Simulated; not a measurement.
The hassium ion Hs2+, 106 electrons, occupied as [Rn] 5f14 6d5 7s1.

Calculated with a radial shooting solver on a logarithmic mesh with Libxc functionals: Dirac Kohn-Sham, PBE, spin-unpolarised, spherical densities, point nucleus; open shells are shared between the two j in proportion to 2j + 1; speed of light set to 13703.6 atomic units (100 times the physical value, a model run).

Energy parts (Ry):
part                        energy
total                  -75117.0352
kinetic                 75105.7919
electron-nucleus      -178004.8998
Hartree                 28913.8268
exchange-correlation    -1131.7540

Orbitals (lengths in bohr, moments of r in powers of bohr; <r^-3> diverges for s and p1/2; r(max) is where P^2 peaks):
| orbital | occ. | eigenvalue (Ry) | r(max) | <r^2> | <r^-3> | <1/r> |
|---|---|---|---|---|---|---|
| 1s1/2 | 2 | -10302.47 | 0.009292 | 0.0002612 | - | 107.4 |
| 2s1/2 | 2 | -1847.277 | 0.05005 | 0.003963 | - | 25.65 |
| 2p1/2 | 2 | -1796.847 | 0.03866 | 0.002898 | - | 25.71 |
| 2p3/2 | 4 | -1796.808 | 0.03866 | 0.002898 | 46410 | 25.71 |
| 3s1/2 | 2 | -492.0821 | 0.1340 | 0.02331 | - | 10.25 |
| 3p1/2 | 2 | -466.5130 | 0.1251 | 0.02110 | - | 10.22 |
| 3p3/2 | 4 | -466.5038 | 0.1251 | 0.02110 | 10870 | 10.22 |
| 3d3/2 | 4 | -418.7054 | 0.09683 | 0.01573 | 2014 | 10.19 |
| 3d5/2 | 6 | -418.7027 | 0.09683 | 0.01573 | 2013 | 10.19 |
| 4s1/2 | 2 | -136.4122 | 0.2862 | 0.09906 | - | 4.792 |
| 4p1/2 | 2 | -123.9368 | 0.2817 | 0.09784 | - | 4.725 |
| 4p3/2 | 4 | -123.9342 | 0.2817 | 0.09784 | 3035 | 4.725 |
| 4d3/2 | 4 | -100.4984 | 0.2676 | 0.09345 | 527.3 | 4.598 |
| 4d5/2 | 6 | -100.4977 | 0.2676 | 0.09345 | 527.3 | 4.598 |
| 4f5/2 | 6 | -67.52194 | 0.2203 | 0.08057 | 147.6 | 4.413 |
| 4f7/2 | 8 | -67.52171 | 0.2203 | 0.08057 | 147.6 | 4.413 |
| 5s1/2 | 2 | -32.90653 | 0.5646 | 0.3840 | - | 2.337 |
| 5p1/2 | 2 | -27.56264 | 0.5745 | 0.4067 | - | 2.253 |
| 5p3/2 | 4 | -27.56195 | 0.5745 | 0.4067 | 826.8 | 2.253 |
| 5d3/2 | 4 | -17.90889 | 0.5965 | 0.4661 | 126.7 | 2.071 |
| 5d5/2 | 6 | -17.90873 | 0.5965 | 0.4661 | 126.7 | 2.071 |
| 5f5/2 | 6 | -5.81453 | 0.6487 | 0.6768 | 25.07 | 1.700 |
| 5f7/2 | 8 | -5.81449 | 0.6488 | 0.6768 | 25.07 | 1.700 |
| 6s1/2 | 2 | -6.04298 | 1.166 | 1.781 | - | 1.026 |
| 6p1/2 | 2 | -4.38414 | 1.249 | 2.144 | - | 0.9302 |
| 6p3/2 | 4 | -4.38402 | 1.249 | 2.144 | 145.0 | 0.9302 |
| 6d3/2 | 2 | -1.87623 | 1.524 | 3.788 | 13.59 | 0.6994 |
| 6d5/2 | 3 | -1.87621 | 1.524 | 3.788 | 13.59 | 0.6994 |
| 7s1/2 | 1 | -1.33421 | 2.763 | 10.48 | - | 0.4057 |

The highest occupied level is 7s1/2 at -18.153 eV. The density falls to 0.001 e/bohr^3 at r = 4.20 bohr.

The run behind this took 0.41 s (wall time) on one thread (processor not recorded).
